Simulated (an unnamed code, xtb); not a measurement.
## Relaxing a trial structure of CH3F3Ge

The starting geometry of this gas-phase singlet has its atoms placed at random.

```yaml
atoms:
  - { symbol: C, position_ang: [-1.7253, -0.5726, 0.2773] }
  - { symbol: F, position_ang: [-0.4884, -1.0411, 0.4582] }
  - { symbol: F, position_ang: [-2.1490, 0.4843, 0.8453] }
  - { symbol: F, position_ang: [-0.8020, 1.5920, -0.3433] }
  - { symbol: Ge, position_ang: [-0.0082, 0.2405, -1.0573] }
  - { symbol: H, position_ang: [-0.1027, 1.5940, -0.0554] }
  - { symbol: H, position_ang: [-1.6335, 1.1645, -0.9677] }
  - { symbol: H, position_ang: [-0.7138, -1.5504, -1.6719] }
```

**Question.** One run relaxed it with r2SCAN-D4/def2-SVP. What is a likely outcome?

**Answer.** It loosens into CH2F2Ge + FH, which stay close as a complex. Distances that change by over a tenth: C1–Ge5 (2.32 → 2.62 Å), F4–H6 (0.76 → 0.93 Å), F4–H7 (1.12 → 3.75 Å). Contacts that open: C1–F2 (1.33 → 1.76 Å), F4–Ge5 (1.72 → 3.21 Å), Ge5–H6 (1.69 → 2.88 Å). Contacts that close: C1–H7 (2.14 → 1.22 Å), F2–Ge5 (2.04 → 1.97 Å), Ge5–H8 (2.02 → 1.60 Å).

The energy falls by 13.76 eV over 27 steps:

```tsv
step	E − E(last) (eV)
1	13.763
4	1.679
7	0.489
10	0.260
13	0.195
15	0.149
18	0.110
21	0.017
24	0.001
27	0.000
```

Final geometry (Å):

```xyz
8

C    -1.9880   -0.4730    0.3399
F    -0.2578   -0.1955    0.1680
F    -2.3525    0.7305    0.6698
F    -0.0951    2.4138    0.2982
Ge   -0.5127   -0.0006   -1.7790
H    -0.0120    1.5372    0.5984
H    -2.1030   -0.5238   -0.8748
H    -0.3017   -1.5775   -1.9354
```

From the same start GFN2-xTB ends elsewhere, in pieces: CH2F2Ge + FH.

From so rough a start the end depends on the optimiser's path, so another program may land elsewhere. The end wasn't checked by frequencies. Run with the unnamed code, 34 s on 2 threads of Intel(R) Xeon(R) 6975P-C (Granite Rapids), on a shared host.
